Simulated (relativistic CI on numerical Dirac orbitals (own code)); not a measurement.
Method of calculation: Dirac-Coulomb-Breit CI, KLI orbitals optimised for each configuration, model QED, unscaled Slater integrals (own radial code, finite nucleus).

Configuration list (outside the closed core [Ar] 3d10): 4s2 4p6 4d10 4f, 4s2 4p6 4d9 4f2, 4s2 4p6 4d10 5s, 4s2 4p5 4d10 4f2, 4s2 4p6 4d10 5p, 4s 4p6 4d10 4f2, 4s2 4p6 4d10 5d, 4s2 4p6 4d9 4f 5s, 4s2 4p6 4d10 5f, 4s2 4p6 4d9 4f 5p, 4s2 4p6 4d10 5g, 4s2 4p6 4d10 6s, 4s2 4p6 4d10 6p, 4s2 4p5 4d10 4f 5s, 4s2 4p6 4d10 6d, 4s2 4p6 4d9 4f 5f, 4s2 4p6 4d10 6f, 4s2 4p6 4d10 7s, 4s 4p6 4d10 5s2, 4s2 4p6 4d10 7p, 4s2 4p5 4d10 4f 5d, 4p6 4d10 4f3, 4p6 4d9 4f4, 4p5 4d10 4f4. Double excitations out of closed p, d and f shells are left out; levels of such configurations are missing from the list, as are those of other unlisted configurations, and high levels can miss mixing partners. These lack a partner that the ground configuration has and come out too high: 4s2 4p6 4d9 4f 5s, 4s2 4p6 4d9 4f 5p, 4s2 4p5 4d10 4f 5s, 4s2 4p6 4d9 4f 5f, 4s2 4p5 4d10 4f 5d.

At this charge energies of transitions that change n are usually good to better than 1 %, and those within a shell (Δn = 0) to a few per cent.

Outline of the computed level scheme of Rn XL. Lowest level of each configuration: 4s2 4p6 4d10 4f 2F°_5/2 at 0.000 eV; 4s2 4p6 4d9 4f2 4F_3/2 at 252.253 eV.

Some strong electric-dipole decays among the lowest 45 levels: 4s2 4p6 4d9 4f2 4G_5/2 → 4s2 4p6 4d10 4f 2F°_5/2 (1.3e+11 s⁻¹); 4s2 4p6 4d9 4f2 2D_5/2 → 4s2 4p6 4d10 4f 2F°_5/2 (3.0e+10 s⁻¹); 4s2 4p6 4d9 4f2 4F_7/2 → 4s2 4p6 4d10 4f 2F°_5/2 (2.3e+10 s⁻¹); 4s2 4p6 4d9 4f2 4D_5/2 → 4s2 4p6 4d10 4f 2F°_5/2 (1.9e+10 s⁻¹); 4s2 4p6 4d9 4f2 4F_9/2 → 4s2 4p6 4d10 4f 2F°_7/2 (1.5e+10 s⁻¹); 4s2 4p6 4d9 4f2 2D_3/2 → 4s2 4p6 4d10 4f 2F°_5/2 (1.3e+10 s⁻¹); 4s2 4p6 4d9 4f2 4F_5/2 → 4s2 4p6 4d10 4f 2F°_5/2 (8.5e+09 s⁻¹); 4s2 4p6 4d9 4f2 4F_7/2 → 4s2 4p6 4d10 4f 2F°_7/2 (6.8e+09 s⁻¹).

LS names give the leading component of a level, which can be under half, so a name can repeat, a term be missing and a line seem to break the LS rules.

The run behind this took 4.1 s (wall time) on one thread of Arm Neoverse N1. The host was shared with other jobs.
